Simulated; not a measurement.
Results of a calculation; reference values are marked as such.
Exchange energies: the exact (Fock) value of the Kohn-Sham orbitals and density-functional approximations, as 100 (|E| - |E exact|)/|E exact|, negative where the magnitude is too small. Species: Bi81+ [He]; Am+ [Rn] 5f7 7s1. Code: a radial shooting solver on a logarithmic mesh with Libxc functionals. Model: non-relativistic Kohn-Sham, exchange-only PBE, spin-polarised, spherical densities, point nucleus. Every spin shell is full or empty, so the densities are truly spherical. Functionals are evaluated on that one density, not self-consistently.

functional	Bi81+	Am+
exact (hartree)	-51.6402	-454.615
LDA	-14.22	-3.51
B88	-0.86	+0.06
PBE	-2.08	-0.33
OPTX	-0.60	+2.10
WC	-4.03	-0.57
AM05	-11.01	-3.35
B86b	-1.13	-0.01
EV93	+3.71	-0.55
APBE	-0.54	+0.22
MS2	+0.01	-0.67
Tao-Mo	+0.01	-0.82
MVS	+0.01	+0.04

Timing: of two timed runs behind this, the shorter took 0.06 s of wall time and the longer 0.36 s, on one thread (processor not recorded).
